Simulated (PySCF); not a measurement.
Shifts of the heteroatoms

Geometry:
```json
{"atom": "C1", "x (Å)": "1.707", "y (Å)": "0.679", "z (Å)": "1.192"}
{"atom": "C2", "x (Å)": "1.452", "y (Å)": "-0.057", "z (Å)": "-0.122"}
{"atom": "C3", "x (Å)": "0.035", "y (Å)": "-0.507", "z (Å)": "-0.267"}
{"atom": "C4", "x (Å)": "-0.489", "y (Å)": "-1.805", "z (Å)": "-0.006"}
{"atom": "C5", "x (Å)": "-1.835", "y (Å)": "-1.733", "z (Å)": "-0.247"}
{"atom": "O6", "x (Å)": "-2.185", "y (Å)": "-0.506", "z (Å)": "-0.633"}
{"atom": "C7", "x (Å)": "-1.061", "y (Å)": "0.250", "z (Å)": "-0.646"}
{"atom": "C8", "x (Å)": "-1.111", "y (Å)": "1.642", "z (Å)": "-1.037"}
{"atom": "O9", "x (Å)": "-0.183", "y (Å)": "2.389", "z (Å)": "-1.045"}
{"atom": "Br10", "x (Å)": "-2.887", "y (Å)": "2.258", "z (Å)": "-1.577"}
{"atom": "H11", "x (Å)": "1.092", "y (Å)": "1.589", "z (Å)": "1.251"}
{"atom": "H12", "x (Å)": "2.762", "y (Å)": "0.981", "z (Å)": "1.268"}
{"atom": "H13", "x (Å)": "1.469", "y (Å)": "0.045", "z (Å)": "2.060"}
{"atom": "H14", "x (Å)": "1.705", "y (Å)": "0.607", "z (Å)": "-0.962"}
{"atom": "H15", "x (Å)": "2.107", "y (Å)": "-0.939", "z (Å)": "-0.192"}
{"atom": "H16", "x (Å)": "0.068", "y (Å)": "-2.682", "z (Å)": "0.316"}
{"atom": "H17", "x (Å)": "-2.638", "y (Å)": "-2.464", "z (Å)": "-0.188"}
```

- coordinates at the PBE0-D3(BJ)/def2-SVP level
- GIAO PBE0/pcSseg-1 shieldings
- code: PySCF 2.14.0 with density-fitted response routines
- fast rotation and ring inversion assumed for equivalent nuclei, no relativistic terms, one conformer, no solvent

Task: Where does ¹⁷O resonate?

Result: 
```
atoms           environment  σ (ppm)  δ (ppm)
   O9       carbonyl oxygen   -234.9    473.6
   O6  aromatic ring oxygen     20.4    245.9
```

Shieldings were converted by a linear fit to measured shifts: ¹⁷O (scatter 13.4 ppm rms, 14.2 ppm with the 1 outlier that the fit left out vs liquid water, solution or neat liquid). Occasional misses reach two or three times the rms, and more in compound classes unlike the fitted ones.

On a 300 MHz spectrometer ¹⁷O resonates near 40.7 MHz, so 1 ppm is 40.7 Hz.

Relativistic effects, spin–orbit coupling among them, are left out; they matter for Br and for the light atoms bonded to it.

Time and hardware: the PBE0/pcSseg-1 NMR shielding run behind this (17 atoms in its input) took 51 s on one thread of Arm Neoverse V2, with a peak memory of 1.1 GiB. The host was shared with other jobs.
